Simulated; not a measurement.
These are the eigenvalues of the occupied orbitals of an atom or ion with whole-number occupations (eV). Method: non-relativistic Kohn-Sham, SOGGA, spin-polarised, spherical densities, point nucleus; computed with a radial shooting solver on a logarithmic mesh with Libxc functionals.

orbital  eigenvalue
1s down   -93723.97
1s up     -93723.97
2s up     -16129.90
2s down   -16129.89
2p up     -15586.64
2p down   -15586.63
3s up     -4009.444
3s down   -4009.437
3p up     -3745.648
3p down   -3745.642
3d up     -3252.471
3d down   -3252.461
4s up     -984.5510
4s down   -984.5407
4p up     -864.5584
4p down   -864.5473
4d up     -641.3081
4d down   -641.2945
4f up     -333.7180
4f down   -333.7037
5s up     -209.9037
5s down   -209.8659
5p up     -164.9850
5p down   -164.9496
5d up      -87.5509
5d down    -87.5158
6s up      -32.5086
6s down    -32.2208
6p up      -20.2902
6p down    -19.9078
6d up       -3.8127
7s up       -3.4009
7s down     -3.1224

Which element is it, and in what charge state? The configuration may be excited. Open shells, if any, are filled with parallel spins first.

Answer. Z = 89, actinium, charge 0: Ac in [Rn] 6d1 7s2. The list shows which subshells hold electrons but not how many an open one holds; the 1s level, -3444.3 hartree, gives Z - s = 83.0 by -(Z - s)^2/2, which with screening narrows Z to a few neighbours, and the depths of the outer levels then fix element, charge and occupations together.

Cost: the run behind this needed 0.3 s of wall time on one thread (processor not recorded).
